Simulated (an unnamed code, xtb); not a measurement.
CH8GaSbSi: which of two structures lies lower

Structure X: `[CH3][GaH][SiH2][SbH2]`, a singlet. Structure Y: a singlet given by its coordinates. Both are isolated molecules in the gas phase, relaxed with BLYP-D3(BJ)/def2-SVP; the shapes shown needn't be the lowest conformers.

X (Å):

```yaml
atoms:
  - { symbol: C, position_ang: [-0.1186, -1.2110, 0.8191] }
  - { symbol: Ga, position_ang: [0.5815, 0.5932, 0.3195] }
  - { symbol: Sb, position_ang: [4.0190, 0.0845, -0.4581] }
  - { symbol: Si, position_ang: [1.8049, 0.8909, -1.7226] }
  - { symbol: H, position_ang: [-1.2261, -1.2035, 0.7387] }
  - { symbol: H, position_ang: [0.1426, -1.4553, 1.8677] }
  - { symbol: H, position_ang: [0.2739, -2.0003, 0.1500] }
  - { symbol: H, position_ang: [0.5468, 1.8180, 1.3314] }
  - { symbol: H, position_ang: [1.6254, -0.0506, -2.8798] }
  - { symbol: H, position_ang: [2.0864, 2.2673, -2.2553] }
  - { symbol: H, position_ang: [3.1933, 0.2787, 1.0839] }
  - { symbol: H, position_ang: [3.4555, -1.5620, -0.5400] }
```

Y (Å):

```xyz
12

C     0.7366   -1.1553   -0.4662
Ga   -0.3156    2.1491   -0.2844
Sb    1.7892    0.6126    0.5122
Si   -1.1071   -0.9855   -0.1685
H    -1.4365   -1.0104    1.2929
H    -2.0008   -1.9477   -0.8994
H    -1.5113    0.4088   -0.6571
H    -1.3141    2.7535    0.7952
H     1.1541   -2.0916   -0.0477
H    -0.4257    2.5852   -1.8100
H     2.6514    0.9980   -0.9549
H     0.9725   -1.1125   -1.5462
```

Close contacts (Å): C1–Sb3 2.28, C1–Si4 1.88, Ga2–Sb3 2.73, C1–H9 1.11, C1–H12 1.11, Ga2–H7 2.14, Ga2–H8 1.59, Ga2–H10 1.59, Sb3–H11 1.74, Si4–H5 1.50, Si4–H6 1.50, Si4–H7 1.53.

Question: Which of the two would you expect CCSD(T)/def2-SVP + ΔMP2/def2-TZVPP electronic energies to favour?

Answer: Structure X; the calculation gives E(Y) − E(X) = +2.3 kcal/mol.

How the difference moves with the method:

```tsv
level	geometry	E(Y) − E(X) (kcal/mol)	departure from the last row (kcal/mol)	job, with rough time for the two
BLYP-D3(BJ)/def2-SVP	BLYP-D3(BJ)/def2-SVP	+3.4	+1.1	optimisation, 2.5 min
HF/def2-SVP	BLYP-D3(BJ)/def2-SVP	+3.4	+1.1	part of the CCSD(T) run
MP2/def2-SVP	BLYP-D3(BJ)/def2-SVP	+2.9	+0.7	part of the CCSD(T) run
CCSD(T)/def2-SVP	BLYP-D3(BJ)/def2-SVP	+3.9	+1.6	single point
CCSD(T)/def2-SVP + ΔMP2/def2-TZVPP	BLYP-D3(BJ)/def2-SVP	+2.3		single point, 73 s
```

None of the levels shown reverses the order. The largest departure from CCSD(T)/def2-SVP + ΔMP2/def2-TZVPP is that of CCSD(T)/def2-SVP, 1.6 kcal/mol. Levels run at GFN2-xTB geometries aren't shown. The last row adds to CCSD(T) the change of the MP2 difference between the two basis sets, here −1.6 kcal/mol.

With harmonic frequencies from BLYP-D3(BJ)/def2-SVP (ideal gas, rigid rotor, one conformer each, 200 K, 1 atm): on the last row, ΔE + ΔZPE = +1.9 kcal/mol. A mode under 50 cm⁻¹ makes harmonic enthalpies and free energies unreliable, so none is given.

The correlated steps freeze 19 core orbitals; the filled d shell of Ga and Sb is correlated, in a basis made for valence electrons. Atoms past krypton carry core potentials in the def2 sets and no spin–orbit term is included. Codes used: unnamed code; the last row on 2 threads of Intel(R) Xeon(R) Platinum 8259CL CPU @ 2.50GHz (Skylake/Cascade Lake) on a shared host.

Cost: 14 timed runs behind this (inputs of 12 atoms), on 2 threads of Intel Xeon Platinum 8259CL (Skylake/Cascade Lake). The machines were shared with other jobs. The unnamed code was a development build.
